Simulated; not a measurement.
The numbers below are computed, except where a source is named.
Neutral berkelium inside a hard spherical wall (all orbitals vanish at R), configuration held at [Rn] 5f9 7s2 and not refilled when levels cross. Code: a radial shooting solver on a logarithmic mesh with Libxc functionals. Model: scalar-relativistic Kohn-Sham, r2SCAN, spin-polarised, spherical densities, finite nucleus; open shells are filled with parallel spins first (spin-orbit coupling, left out, can overturn this in heavy ions); meta-GGA in the generalised Kohn-Sham scheme; Fermi nuclear charge, rms radius 5.82 fm (estimated from 0.836 A^(1/3) + 0.57 fm). Eigenvalues in eV for spin up, with the zero of energy where the potential of the charges vanishes at infinity; a dash marks a level that is unbound or too diffuse for the functional's potential to be trusted. A positive occupied level is held by the wall or, in an anion where self-interaction has pushed it up, behind a barrier. The pressure on the wall is -dE/dV.

| R (bohr) | E (hartree) | kinetic (hartree) | e(6s) | e(6p) | e(5f) | e(7s) | e(6d, empty) | e(7p, empty) | pressure (GPa) |
|---|---|---|---|---|---|---|---|---|---|
| free | -32052.0579 | 38549.500 | -56.986 | -25.536 | -5.112 | -4.139 | -0.969 | -0.644 | 0 |
| 20 | -32052.0579 | 38549.500 | -56.986 | -25.536 | -5.112 | -4.139 | -0.969 | -0.644 | < 0.0001 |
| 15 | -32052.0579 | 38549.500 | -56.984 | -25.535 | -5.110 | -4.138 | -0.967 | -0.639 | 0.000123 |
| 10 | -32052.0558 | 38549.521 | -56.850 | -25.402 | -4.978 | -4.033 | -0.837 | -0.354 | 0.0490 |
| 8 | -32052.0429 | 38549.618 | -56.389 | -24.950 | -4.524 | -3.621 | -0.381 | 0.576 | 0.531 |
| 7 | -32052.0185 | 38549.762 | -55.835 | -24.415 | -3.978 | -3.031 | 0.189 | 1.797 | 1.80 |
| 6 | -32051.9544 | 38550.084 | -54.865 | -23.495 | -3.018 | -1.741 | 1.261 | 4.289 | 6.56 |
| 3.5 | -32050.2719 | 38557.523 | -45.262 | -14.497 | 7.241 | 20.592 | 14.558 | 39.293 | 497 |
| 3 | -32048.1647 | 38566.448 | -38.059 | -6.857 | 15.510 | 42.214 | 26.106 | 68.626 | 1690 |
| 2.5 | -32042.4926 | 38588.784 | -23.594 | 10.373 | 31.918 | 90.460 | 51.490 | 129.28 | 6920 |
| 2 | -32024.7600 | 38652.925 | 12.069 | 56.335 | 67.391 | 209.78 | 115.96 | 270.31 | 36400 |

Run times: 11 timed runs behind this took 0.35 to 0.5 s of wall time each (median 0.41 s), on one thread (processor not recorded).
